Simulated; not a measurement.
The numbers below are computed, except where a source is named.
All-electron atom: Cn in [Rn] 5f14 6d10 7s2 (a chosen configuration; the ground configuration is not known).

Code: a radial shooting solver on a logarithmic mesh with Libxc functionals. Model: Dirac Kohn-Sham, SOGGA, spin-unpolarised, spherical densities, point nucleus.

Energy parts (Ry):
part                        energy
total                  -95025.0833
kinetic                139204.9958
electron-nucleus      -266678.2533
Hartree                 33837.3527
exchange-correlation    -1389.1785

Orbitals (lengths in bohr, moments of r in powers of bohr; <r^-3> diverges for s and p1/2; r(90%) holds 90 % of the orbital's charge):
orbital  occ.  eigenvalue (Ry)       <r^4>  r(90%)  <r^-3>   <1/r>  small-component weight
1s1/2       2        -14177.99   6.077e-08  0.0186       -   192.5                2.09e-01
2s1/2       2        -2881.226   7.299e-06  0.0647       -   51.44                5.16e-02
2p1/2       2        -2789.361   3.864e-06  0.0548       -   50.98                5.17e-02
2p3/2       4        -1988.051  0.00001174  0.0728   74050   28.74                3.88e-02
3s1/2       2        -770.5705   0.0002649   0.158       -   17.85                1.81e-02
3p1/2       2        -730.1908   0.0002163   0.151       -   17.64                1.80e-02
3p3/2       4        -536.3788   0.0004814   0.184   20130   11.71                1.42e-02
3d3/2       4        -480.2656   0.0002894   0.163    3647   11.61                1.41e-02
3d5/2       6        -447.3927   0.0003536   0.171    2426   10.75                1.33e-02
4s1/2       2        -219.4815    0.004995   0.328       -   7.540                7.03e-03
4p1/2       2        -200.5961    0.004863   0.326       -   7.384                6.91e-03
4p3/2       4        -145.4110    0.009672   0.387    5898   5.373                5.43e-03
4d3/2       4        -118.1532    0.009158   0.383    1046   5.206                5.20e-03
4d5/2       6        -109.3105     0.01078   0.399   670.2   4.898                4.90e-03
4f5/2       6        -73.52648    0.008832   0.381   182.4   4.685                4.55e-03
4f7/2       8        -70.92684    0.009529   0.388   165.1   4.570                4.42e-03
5s1/2       2        -56.57198     0.07259   0.636       -   3.465                2.66e-03
5p1/2       2        -48.32274     0.08015   0.653       -   3.335                2.53e-03
5p3/2       4        -32.52976      0.1586   0.774    1680   2.556                1.93e-03
5d3/2       4        -21.12696      0.2106   0.834   268.8   2.353                1.69e-03
5d5/2       6        -18.91073      0.2506   0.871   168.4   2.225                1.57e-03
6s1/2       2        -10.00565       1.281    1.30       -   1.530                7.86e-04
6p1/2       2         -7.09233       1.749    1.41       -   1.406                6.83e-04
5f5/2       6         -5.49375      0.5560    1.06   33.70   1.850                1.14e-03
5f7/2       8         -5.03005      0.6160    1.09   29.92   1.801                1.09e-03
6p3/2       4         -3.84273       4.278    1.76   319.6   1.068                4.49e-04
6d3/2       4         -0.73654       18.94    2.53   30.08  0.7844                2.45e-04
7s1/2       2         -0.69435       72.87    3.59       -  0.5290                1.09e-04
6d5/2       6         -0.50336       29.56    2.82   16.84  0.7150                2.05e-04
7p1/2       0         -0.19133       319.5    5.17       -  0.3890                5.54e-05

The highest occupied level is 6d5/2 at -6.849 eV. Summed over all electrons, <r^2> = 78.33 bohr^2, which gives a Langevin (diamagnetic) susceptibility term of -62 x 10^-6 cm^3/mol.

Time and hardware: the run behind this needed 0.34 s of wall time on one thread (processor not recorded).
